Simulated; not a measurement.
`[CH3][GeH]([F])[Cl]` + `C=N` → `C=[N][GeH]([F])[Cl]` + CH₄ at 298.15 K and 1 bar (ligand exchange at a Ge–C bond).

Program: an electronic-structure code. Geometries: PBE0-D4/def2-TZVP. ΔE: electronic, gas phase. CCSD(T)/CBS is the MP2 limit (def2-TZVPP, def2-QZVPP) plus CCSD(T) − MP2 in def2-TZVPP, frozen cores. This one scheme is used for every species. For Ge outer-core shells are correlated without core-valence functions, which leaves a few kJ/mol of doubt a bond. Scalar relativity is left out up to krypton. One conformer a species, not always the lowest.

```json
{"species": "`[CH3][GeH]([F])[Cl]`", "CCSD(T)/CBS energy (Eh)": "-2676.23424", "H − E (kJ/mol)": "145.9", "S (J/(mol·K))": "335.5"}
{"species": "`C=N`", "CCSD(T)/CBS energy (Eh)": "-94.52360", "H − E (kJ/mol)": "115.3", "S (J/(mol·K))": "227.0"}
{"species": "`C=[N][GeH]([F])[Cl]`", "CCSD(T)/CBS energy (Eh)": "-2730.30204", "H − E (kJ/mol)": "131.9", "S (J/(mol·K))": "348.1"}
{"species": "CH₄", "CCSD(T)/CBS energy (Eh)": "-40.46206", "H − E (kJ/mol)": "127.4", "S (J/(mol·K))": "186.2"}
```

H − E and S are ideal-gas, rigid-rotor, harmonic terms from PBE0-D4/def2-TZVP, for one conformer and one mirror image of each species. 1 Eh = 2625.50 kJ/mol, R = 8.31446 J/(mol·K).

By hand: ΔE, ΔH, ΔS and ΔG.

ΔE = (-2730.30204) + (-40.46206) − (-2676.23424) − (-94.52360) = -0.00626 Eh = -16.4 kJ/mol. Δ(H − E) = 131.9 + 127.4 − 145.9 − 115.3 = -1.9, so ΔH = -18.3 kJ/mol. ΔS = 348.1 + 186.2 − 335.5 − 227.0 = -28.2 J/(mol·K). ΔG = -18.3 − 298.15 × (-28.2)/1000 = -9.9 kJ/mol.

By hand: the equilibrium constant, and the temperature at which ΔG would vanish if ΔH and ΔS stayed fixed.

log₁₀ K = −ΔG/(RT ln 10) = 1.7. ΔG = 0 at ΔH/ΔS = 649 K.

TΔS isn't small against ΔH here. A doubt of 5 kJ/mol in ΔE shifts log₁₀ K by 0.9 here. Other conformers and mirror images would add mixing entropy, several J/(mol·K) or more a flexible species. These are equilibria of isolated gas molecules and say nothing of rates. Largest T1 diagnostic: 0.012 (customary marks: 0.02 for closed shells, 0.045 for open ones).

Wall times of runs on species here (5 to 8 atoms): PBE0-D4/def2-TZVPP single point (4 runs), 0.25 to 2.6 s each on 2 to 4 threads; CCSD(T)/def2-QZVPP single point (2 runs), 4.8 to 21 s each on 2 threads; PBE0-D4/def2-TZVP relaxation (4 runs), 0.85 to 28 s each on 2 to 4 threads; MP2/def2-QZVPP single point (2 runs), 12 to 17 s each on 4 threads; CCSD(T)/def2-TZVPP single point (4 runs), 0.55 to 99 s each on 2 to 4 threads; PBE0-D4/def2-TZVP vibrational analysis (4 runs), 1.7 to 97 s each on 2 to 4 threads. The processor was Intel Xeon 6975P-C (where recorded). Some hosts were shared with other jobs. The program was a development build.
